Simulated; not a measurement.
# Ligand exchange: SiH3F + C3H3F3 → SiH4 + C3H2F4

Gas-phase species: SiH3F `F[SiH3]`, singlet; C3H3F3 `FC1CC1(F)F`, singlet; SiH4 `[SiH4]`, singlet; C3H2F4 `FC1C(F)C1(F)F`, singlet. The partners trade F for H: Si–F and C–H bonds give way to Si–H and C–F.

Shapes, held fixed at every level: PBE0-D4/def2-TZVP. Programs: an electronic-structure code. The zero-point and thermal change to 298 K, harmonic and unscaled (PBE0-D4/def2-TZVP), is -8.5 kJ/mol.

| level | kind | ΔH(298 K) (kJ/mol) | less CCSD(T)/CBS estimate | core time (sum over the molecules) |
| --- | --- | --- | --- | --- |
| SPW92/def2-TZVPP | LDA | +204.3 | -29.2 | 9.1 s |
| r2SCAN-D4/def2-TZVPP | meta-GGA | +221.8 | -11.7 | 37 s |
| B3LYP-D4/def2-TZVPP | global hybrid | +220.6 | -12.9 | 31 s |
| BHLYP-D4/def2-TZVPP | global hybrid | +229.3 | -4.2 | 22 s |
| PBE0-D4/def2-TZVPP | global hybrid | +215.3 | -18.2 | 20 s |
| B2PLYP/def2-TZVPP | double hybrid | +229.1 | -4.4 | 40 s |
| CCSD/def2-SVP | coupled cluster or CI | +199.7 | -33.8 | – |
| CCSD(T)/CBS estimate | coupled cluster or CI | +233.5 | 0.0 | – |

The highest level, CCSD(T)/CBS estimate, gives ΔH(298 K) = +233.5 kJ/mol; the levels span +199.7 to +233.5. The column of differences is taken from that level and isn't an error. No measured value is set beside it here. The CBS estimate extrapolates MP2 from def2-TZVPP and def2-QZVPP and adds CCSD(T) − MP2 in the triple-zeta set, cores frozen. CCSD(T)/CBS estimate lies outside the range of the other correlated levels here, so it shouldn't be taken on trust. Core time is wall time times threads, on shared x86 and Arm servers, and rough.

Run times: 40 timed runs behind this (inputs of 5 to 9 atoms) needed 0.15 s to 5.3 min of wall time each (median 2.1 s), on 2 to 4 threads of Arm Neoverse V1 or Arm Neoverse V2 (where recorded). Of these: PBE0-D4/def2-TZVPP single point (4 runs), 0.45 to 2.8 s each; CCSD(T)/def2-TZVPP single point (4 runs), 1 s to 5.3 min each. This isn't a like-for-like benchmark. Some hosts were shared, and the program was a development build.
